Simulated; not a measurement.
Reactions of C₄H₉FOZn, SMILES `CC(C)(C)[O][Zn][F]`.

Calculated with an electronic-structure code (gas phase, PBE0-D4/def2-TZVP geometries, no zero-point term in ΔE). CCSD(T)/CBS is the MP2 limit (def2-TZVPP, def2-QZVPP) plus CCSD(T) − MP2 in def2-TZVPP, frozen cores. This one scheme is used for every species. Functionals use def2-TZVPP. For Br, Ga outer-core shells are correlated without core-valence functions, which leaves a few kJ/mol of doubt a bond. Scalar relativity is left out up to krypton. Each species was taken in one conformer, which may not be the lowest.

| reaction | PBE-D4 (kJ/mol) |
| --- | --- |
| `CC(C)(C)[O][Zn][F]` + `C[Si]O` → `CO[Si]C` + `CC(C)[O][Zn][F]` | 61 |
| `CC(C)(C)[O][Zn][F]` + `CCC` → `C[CH](C)[Zn][F]` + `CC(C)(C)O` | 44 |
| `CC(C)(C)[O][Zn][F]` + `CC` → `C[CH2][Zn][F]` + `CC(C)(C)O` | 38 |
| `CC(C)(C)[O][Zn][F]` + `COB(O)O` → `OB(O)[O][Zn][F]` + `COC(C)(C)C` | 2 |
| `CC(C)(C)[O][Zn][F]` + `C[CH](C)[GaH2]` → `[F][Zn][GaH2]` + `CC(C)OC(C)(C)C` | -5 |
| `CC(C)(C)[O][Zn][F]` + `N[SiH2][SiH2]N` → `CN[SiH2][SiH2]N` + `CC(C)[O][Zn][F]` | 48 |
| `CC(C)(C)[O][Zn][F]` + `CCCCSC` → `C[S][Zn][F]` + `CCCCOC(C)(C)C` | -15 |
| `CC(C)(C)[O][Zn][F]` + CH₃SH → `[F][Zn][CH2]S` + `CC(C)(C)O` | 33 |
| `CC(C)(C)[O][Zn][F]` + `[OH][AlH][AlH2]` → `[OH][AlH][Zn][F]` + `CC(C)(C)[O][AlH2]` | -159 |
| `CC(C)(C)[O][Zn][F]` + `O[Si](O)([SiH3])Br` → `CO[Si](O)([SiH3])Br` + `CC(C)[O][Zn][F]` | 62 |

Question: Give the CCSD(T)/CBS values in the same order. (An estimate is asked.)

Answer: Computed: 73, 57, 49, -5, 10, 58, -13, 43, -158, 70 kJ/mol.

Largest T1 diagnostic: 0.016, for `[OH][AlH][Zn][F]`.

Wall times of runs on species here (5 to 27 atoms): PBE-D4/def2-TZVPP single point (27 runs), 0.4 to 12 s each on 2 to 8 threads, plus one NVIDIA H100 GPU for 9 of the runs; PBE0-D4/def2-TZVP vibrational analysis (18 runs), 7.5 s to 4.9 min each on 2 to 8 threads, plus one NVIDIA H100 GPU for one of the runs. They ran on various AMD EPYC, Arm Neoverse and Intel Xeon processors (where recorded). Some hosts and some GPUs were shared with other jobs. The program was a development build.
